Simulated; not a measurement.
Ir III, configuration [Xe] 4f14 5d7 (the NIST ground configuration). All-electron calculation, scalar-relativistic Kohn-Sham, LDA (Slater exchange, Perdew-Wang correlation), spin-polarised, spherical densities, point nucleus; open shells are filled with parallel spins first (spin-orbit coupling, left out, can overturn this in heavy ions). Program: a radial shooting solver on a logarithmic mesh with Libxc functionals.

Local quantities along the radius. ELF = 1/(1 + alpha^2) is the electron localisation function; alpha = (tau - tau_W)/tau_unif compares the Pauli kinetic energy density with that of the uniform gas (summed over spins). tau is taken from the large components.

```
   r/bohr * ELF (the largest magnitude, 1, reaches the edge; | marks zero)
 0.000757 |                                                      *
 0.001018 |                                                      *
 0.001379 |                                                      *
 0.001855 |                                                      *
 0.002513 |                                                      *
 0.003379 |                                                      *
 0.004543 |                                                      *
 0.006158 |                                                      *
 0.008279 |                                                     *
  0.01122 |                                                  *
  0.01508 |                                        *
  0.02044 |                      *
  0.02749 |                  *
  0.03725 |                              *
  0.05008 |                                        *
  0.06788 |                                 *
  0.09126 |                   *
   0.1237 |                            *
   0.1663 |                                       *
   0.2236 |                      *
    0.303 |                   *
   0.4073 |                                      *
   0.5521 |                               *
   0.7422 |                 *
    1.006 |                             *
    1.352 |                                 *
    1.833 |                     *
    2.464 |        *
     3.34 | *
     4.49 *
    6.086 *
```

On this mesh the ELF has minima near r = 0.024, 0.091, 0.26, 0.74 bohr, which separate the shells, and maxima near 0.050 (0.74), 0.17 (0.72), 0.41 (0.71), 1.2 (0.64).

The calculation behind this needed 0.51 s of wall time on one thread of Intel Xeon Platinum 8259CL. The host was shared with other jobs.
